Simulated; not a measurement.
Reactions of ClGe₂H₅S, SMILES `[Cl][GeH2][S][GeH3]`.

Computed with an electronic-structure code on PBE0-D4/def2-TZVP structures; ΔE is electronic, products minus reactants. CBS: MP2 limit from def2 TZ/QZ plus the TZ coupled-cluster correction, frozen cores. This one scheme is used for every species, atoms too. For atomizations the MP2-based limit and the directly extrapolated one differ by several kJ/mol either way, and by 10 to 25 for some Ge, Se and Sn compounds, so smaller differences from it don't rank the levels. Functionals use def2-TZVPP. Open shells (•) are unrestricted, without spin–orbit coupling. Spin–orbit coupling would lower the free atoms: a little for Cl, S; clearly for Ge. def2 core potentials past Kr. For Ge, I outer-core shells are correlated without core-valence functions, so the limit isn't a true one: a few kJ/mol of doubt a bond, and 10 to 20 or more in all where bonds break to atoms. Scalar relativity is left out up to krypton. Each species was taken in one conformer, which may not be the lowest.

```json
{"reaction": "`[Cl][GeH2][S][GeH3]` + `CNCS` → `SC[NH][GeH3]` + `C[S][GeH2][Cl]`", "CCSD(T)/CBS(def2) (kcal/mol)": "?"}
{"reaction": "`[Cl][GeH2][S][GeH3]` → Cl• + 2 Ge• + 5 H• + S•", "CCSD(T)/CBS(def2) (kcal/mol)": "586.7"}
{"reaction": "`[Cl][GeH2][S][GeH3]` + `[CH2]1[AlH][SiH2]1` → `[GeH3][Al]1[CH2][SiH2]1` + `[SH][GeH2][Cl]`", "CCSD(T)/CBS(def2) (kcal/mol)": "3.0"}
{"reaction": "`[Cl][GeH2][S][GeH3]` + `F[SiH](F)S` → `F[SiH](F)[S][GeH3]` + `[SH][GeH2][Cl]`", "CCSD(T)/CBS(def2) (kcal/mol)": "0.0"}
{"reaction": "`[Cl][GeH2][S][GeH3]` + H₂ → `[GeH3][S][GeH3]` + HCl", "CCSD(T)/CBS(def2) (kcal/mol)": "14.1"}
{"reaction": "`[Cl][GeH2][S][GeH3]` + CH₃OH → `C[O][GeH2][Cl]` + `[SH][GeH3]`", "CCSD(T)/CBS(def2) (kcal/mol)": "7.9"}
{"reaction": "`[Cl][GeH2][S][GeH3]` + `FCC(F)F` → `[F][GeH2][S][GeH3]` + `FCC(F)Cl`", "CCSD(T)/CBS(def2) (kcal/mol)": "?"}
{"reaction": "`[Cl][GeH2][S][GeH3]` + HI → `[Cl][GeH2][I]` + `[SH][GeH3]`", "CCSD(T)/CBS(def2) (kcal/mol)": "?"}
{"reaction": "`[Cl][GeH2][S][GeH3]` + `F[SiH2]Cl` → `F[SiH](Cl)[GeH2][Cl]` + `[SH][GeH3]`", "CCSD(T)/CBS(def2) (kcal/mol)": "13.2"}
{"reaction": "`[Cl][GeH2][S][GeH3]` + `C=CC` → `C/C=[CH]/[GeH3]` + `[SH][GeH2][Cl]`", "CCSD(T)/CBS(def2) (kcal/mol)": "15.2"}
```

Task: Fill in the missing values. (An estimate is asked.)

Result: The calculation gave: `[Cl][GeH2][S][GeH3]` + `CNCS` → `SC[NH][GeH3]` + `C[S][GeH2][Cl]`: +5.4 kcal/mol; `[Cl][GeH2][S][GeH3]` + `FCC(F)F` → `[F][GeH2][S][GeH3]` + `FCC(F)Cl`: +4.6 kcal/mol; `[Cl][GeH2][S][GeH3]` + HI → `[Cl][GeH2][I]` + `[SH][GeH3]`: -5.3 kcal/mol.

Largest T1 diagnostic: 0.013, for `[GeH3][Al]1[CH2][SiH2]1`.

Wall-clock times of runs on species here (2 to 12 atoms): PBE0-D4/def2-TZVPP single point (24 runs), 0.05 to 4.5 s each on 2 to 4 threads; PBE0-D4/def2-TZVP relaxation (24 runs), 0.15 s to 2.7 min each on 2 to 4 threads; CCSD(T)/def2-TZVPP single point (24 runs), 0.1 s to 4.9 min each on 2 to 4 threads, plus one NVIDIA H100 GPU for one of the runs; PBE0-D4/def2-TZVP vibrational analysis (20 runs), 0.15 s to 2.7 min each on 2 to 4 threads. They ran on various AMD EPYC, Arm Neoverse and Intel Xeon processors (where recorded). Some hosts and some GPUs were shared with other jobs. The program was a development build.
